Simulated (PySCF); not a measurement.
Precursor series Ti NH2-CH3. Isolated molecules, 0 K electronic values unless said otherwise. One relaxed conformer stands for each flexible species; it need not be the lowest.

All values below come from TPSSh-D3(BJ)/def2-TZVP // TPSS-D3(BJ)/def2-SVP in PySCF. All candidates: neutral, multiplicity 1. 

```yaml
HOMO: -6.18 eV
HOMO–LUMO gap: 4.81 eV
LUMO: -1.37 eV
```

Question: Identify which member has these values.
A) [Ti(NH2)4]
B) [Ti(CH3)4]
C) [Ti(NH2)(CH3)3]
D) [Ti(NH2)3(CH3)]

Answer: D, [Ti(NH2)3(CH3)]. The others give [Ti(NH2)(CH3)3]: -6.54 eV, 4.54 eV, -2.00 eV; [Ti(NH2)4]: -6.01 eV, 4.76 eV, -1.25 eV; [Ti(CH3)4]: -6.78 eV, 4.75 eV, -2.03 eV
